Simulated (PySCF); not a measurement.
Trends in electronic spectra. Method: TDDFT B3LYP/def2-SVPD, vertical, gas phase, core orbitals frozen in the response (PySCF 2.14.0, density-fitted response routines). Geometries: PBE0-D3(BJ)/def2-SVP; one conformer of each isolated species. Triplets are in the Tamm–Dancoff approximation.

Question: Rank by computed lowest triplet energy, highest first.
A. `[PH3]->[Zn](<-[PH3])([Cl])[Cl]`
B. `CCCN[SiH2]P`
C. `CCN[SiH2]OC(C)C`
D. `C=C(F)C=O`
E. `Cc1ccc(-c2cc(Cl)n(C)n2)cc1`

Answer: C (5.84 eV), A (5.49 eV), B (5.27 eV), E (3.43 eV), D (3.11 eV).

| SMILES | T1 (eV) | LUMO (eV) | HOMO (eV) | f (S1) | α (au) | first f ≥ 0.01 (nm) | S1 mainly |
| --- | --- | --- | --- | --- | --- | --- | --- |
| CCN[SiH2]OC(C)C | 5.84 | 0.38 | -6.70 | 0.027 | 103.6 | 205 | H→L (93%) |
| [PH3]->[Zn](<-[PH3])([Cl])[Cl] | 5.49 | -0.95 | -7.57 | 0.025 | 114.1 | 212 | H→L (82%) |
| CCCN[SiH2]P | 5.27 | -0.03 | -6.53 | 0.010 | 104.8 | 202 | H→L (94%) |
| Cc1ccc(-c2cc(Cl)n(C)n2)cc1 | 3.43 | -0.90 | -6.03 | 0.127 | 168.1 | 262 | H→L+1 (44%) |
| C=C(F)C=O | 3.11 | -2.63 | -7.92 | 0.000 | 41.9 | 234 | H→L (99%) |

H and L stand for HOMO and LUMO.

Timing: 5 timed runs behind this (TDDFT B3LYP/def2-SVPD; inputs of 8 to 25 atoms) took 39 s to 4.2 min of wall time each (median 94 s), on one thread of Arm Neoverse V1 or Arm Neoverse V2 (where recorded). Some hosts were shared with other jobs, which can slow a run.
